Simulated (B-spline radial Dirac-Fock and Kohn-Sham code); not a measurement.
## Ac⁺: non-radiative channels of the M1 vacancy

System: Ac⁺, configuration [Rn] 7s2.

Method: a relativistic independent-particle model: LDA orbitals of the hole state, radiative multipoles to third order, Auger rates from the Coulomb interaction with a continuum orbital, Dirac-Fock energies. Computed with a radial finite-basis atomic code. Kinetic energies are configuration averages from the vacuum level; the two-hole energies are estimated from single-hole states.

```tsv
transition	kinetic energy (eV)	width (meV)	share (%)
M1-M2O1	26.78	293	1.5
M1-M2O2	88.60	298	1.6
M1-M3N3	98.77	957	5.0
M1-M2O3	132.5	370	1.9
M1-M2O5	232.9	259	1.4
M1-M4N1	298.0	521	2.7
M1-M3N4	346.1	246	1.3
M1-M3N5	382.8	537	2.8
M1-M5N1	448.7	716	3.7
M1-M3N6	710.6	4080	21.3
M1-M3N7	720.4	4970	26.0
M1-M3O2	828.3	233	1.2
M1-M5N4	1046.5	259	1.4
M1-M5N5	1084.2	353	1.8
M1-M5N6	1411.7	233	1.2
M1-M5N7	1422.3	354	1.8
```

Coster-Kronig rates are the weakest part of this model and often come out 1.5 to 2.5 times too large. The listed channels hold 77 % of the non-radiative rate. Summed by principal shells, of 19.1 eV in all: MMN 76.1 %, MMO 14.0 %, MNN 6.3 %, MMP 1.7 %, MNO 1.5 %.
